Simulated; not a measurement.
Values are calculated unless marked as measured or tabulated.
Species: Db. Configuration: [Rn] 5f14 6d3 7s2.

Level of theory: scalar-relativistic Kohn-Sham, PBEsol, spin-unpolarised, spherical densities, finite nucleus; Fermi nuclear charge, rms radius 5.96 fm (estimated from 0.836 A^(1/3) + 0.57 fm) (a radial shooting solver on a logarithmic mesh with Libxc functionals).

Energy parts (eV):
part                       energy
total                 -1073198.56
kinetic                1350543.95
electron-nucleus      -2798058.75
Hartree                 390493.68
exchange-correlation    -16177.44

Orbitals (lengths in bohr, moments of r in powers of bohr; r(max) is where P^2 peaks):
| orbital | occ. | eigenvalue (eV) | r(max) |
|---|---|---|---|
| 1s | 2 | -161578.6 | 0.006216 |
| 2s | 2 | -31889.51 | 0.03881 |
| 2p | 6 | -24999.62 | 0.03477 |
| 3s | 2 | -8381.689 | 0.1112 |
| 3p | 6 | -6523.146 | 0.1176 |
| 3d | 10 | -5233.220 | 0.09689 |
| 4s | 2 | -2297.753 | 0.2464 |
| 4p | 6 | -1694.343 | 0.2704 |
| 4d | 10 | -1202.839 | 0.2728 |
| 4f | 14 | -722.0703 | 0.2315 |
| 5s | 2 | -550.7046 | 0.4961 |
| 5p | 6 | -353.8633 | 0.5604 |
| 5d | 10 | -181.1079 | 0.6209 |
| 5f | 14 | -23.4567 | 0.7220 |
| 6s | 2 | -83.8387 | 1.021 |
| 6p | 6 | -36.9394 | 1.249 |
| 6d | 3 | -2.9586 | 1.832 |
| 7s | 2 | -6.4028 | 2.637 |
| 7p | 0 | -1.1583 | 4.057 |

The highest occupied level is 6d at -2.959 eV. For comparison, the ionisation energy in NIST's Atomic Spectra Database is 6.8 eV (theoretical). In exact Kohn-Sham theory the highest level is minus the ionisation energy, but local and semilocal functionals leave it too shallow, through self-interaction and a potential that decays too fast; potentials with the right tail come closer. The electron density at the nucleus is 2.133e+07 e/bohr^3 (large components only). The density falls to 0.001 e/bohr^3 at r = 4.89 bohr.

Beside tabulated values, note that spin-unpolarised runs miss the spin-polarisation part of the exchange energy of open shells, and scalar-relativistic runs lack spin-orbit coupling.

The run behind this took 0.19 s (wall time) on one thread (processor not recorded).
